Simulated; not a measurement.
Reactions of `O=COC(F)[SiH3]`.

Isolated molecules relaxed with PBE0-D4/def2-TZVP; ΔE leaves out vibrations. CCSD(T)/CBS adds triple-zeta CCSD(T) − MP2 to the extrapolated MP2 energy (def2 sets, frozen cores). This one scheme is used for every species. Functionals use def2-TZVPP. B3LYP here is the variant with VWN-RPA as its local correlation; programs differ in this. For Ga outer-core shells are correlated without core-valence functions, which leaves a few kJ/mol of doubt a bond. Scalar relativity is left out up to krypton. One conformer a species, not always the lowest.

```csv
reaction,CCSD(T)/CBS(def2) (kcal/mol)
`O=COC(F)[SiH3]` + `SC1CO1` → `[SiH3]SC1CO1` + `O=COCF`,?
`O=COC(F)[SiH3]` + `[OH][Ga]([OH])[SH]` → `[OH][Ga]([SH])[O][SiH3]` + `O=COCF`,?
`O=COC(F)[SiH3]` + H–F → `F[SiH3]` + `O=COCF`,-37.0
`O=COC(F)[SiH3]` + `COCO` → `COC(O)C=O` + `OC(F)[SiH3]`,6.7
`O=COC(F)[SiH3]` + H₂O → `O=CO` + `OC(F)[SiH3]`,-0.8
`O=COC(F)[SiH3]` + `C[SiH2][AlH][OH]` → `C[SiH2][AlH][O][SiH3]` + `O=COCF`,-32.8
`O=COC(F)[SiH3]` + `OCCO` → `OCCO[SiH3]` + `O=COCF`,-28.2
`O=COC(F)[SiH3]` + `BS` → `BSC(F)[SiH3]` + `O=CO`,-5.1
`O=COC(F)[SiH3]` + `C=C(O)Cl` → `C=C(Cl)O[SiH3]` + `O=COCF`,?
```

(1) Fill in the missing values. (Best estimate.)

Largest T1 diagnostic: 0.016, for `O=CO`.

Results:

(1) The program gave: `O=COC(F)[SiH3]` + `SC1CO1` → `[SiH3]SC1CO1` + `O=COCF`: -21.1 kcal/mol; `O=COC(F)[SiH3]` + `[OH][Ga]([OH])[SH]` → `[OH][Ga]([SH])[O][SiH3]` + `O=COCF`: -30.9 kcal/mol; `O=COC(F)[SiH3]` + `C=C(O)Cl` → `C=C(Cl)O[SiH3]` + `O=COCF`: -28.0 kcal/mol.

Wall-clock times of runs on species here (2 to 14 atoms): PBE0-D4/def2-TZVPP single point (21 runs), 0.15 to 4.5 s each; PBE0-D4/def2-TZVP vibrational analysis (11 runs), 0.8 s to 3 min each. They ran on 2 to 4 threads of various AMD EPYC, Arm Neoverse and Intel Xeon processors (where recorded). Some hosts were shared, so the times are rough. The program was a development build.
